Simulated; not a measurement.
`O=CC(F)[SiH2]Cl` and `BC(C=O)[SiH2]Cl` differ in one atom or group.

PBE0-D4/def2-TZVP geometries, multiplicity 1. Each molecule was computed in one conformer, which needn't be the lowest.

```tsv
property	`O=CC(F)[SiH2]Cl`
HOMO energy (PBE/def2-TZVPP) / eV	-6.40
HOMO energy (ωB97M-V/def2-TZVPP) / eV	-10.37
HOMO energy (PBE0/def2-TZVPP) / eV	-8.01
size of the dipole moment (B3LYP/def2-TZVPP) / D	0.32
size of the dipole moment (ωB97M-V/def2-TZVPP) / D	0.33
HOMO–LUMO gap (B3LYP/def2-TZVPP) / eV	5.99
```

(1) What does the change do to each property? (An estimate is asked.)

## Answers

(1) Computed: 
```
                                          property  `BC(C=O)[SiH2]Cl`  shift
                 HOMO energy (PBE/def2-TZVPP) / eV              -6.17   0.23
             HOMO energy (ωB97M-V/def2-TZVPP) / eV             -10.09   0.28
                HOMO energy (PBE0/def2-TZVPP) / eV              -7.71   0.30
  size of the dipole moment (B3LYP/def2-TZVPP) / D               2.63   2.31
size of the dipole moment (ωB97M-V/def2-TZVPP) / D               2.63   2.30
             HOMO–LUMO gap (B3LYP/def2-TZVPP) / eV               5.14  -0.85
```

With PBE0 the HOMO rises by 0.30 eV and the LUMO falls by 0.60 eV, so the gap narrows by about 0.90 eV. PBE moves the HOMO by 0.23 eV and ωB97M-V by 0.28 eV. Dipoles are sizes alone; their direction can turn.

B3LYP here is the variant with VWN-RPA as its local correlation; programs differ in this.

Positive LUMOs are unbound, so they and the gaps depend on the basis.

Wall times of runs on species here (10 to 12 atoms): PBE0-D4/def2-TZVPP single point (2 runs), 3.3 to 5 s each; B97M-V/def2-TZVPP single point, 7 s; wB97M-V/def2-TZVPP single point (2 runs), 11 to 19 s each; PBE0-D4/def2-TZVP relaxation (2 runs), 69 to 72 s each; PBE0-D4/def2-TZVP vibrational analysis, 2.5 min. They ran on 4 threads of AMD EPYC 7B13 or Arm Neoverse V1. The hosts were shared, and the program was a development build.
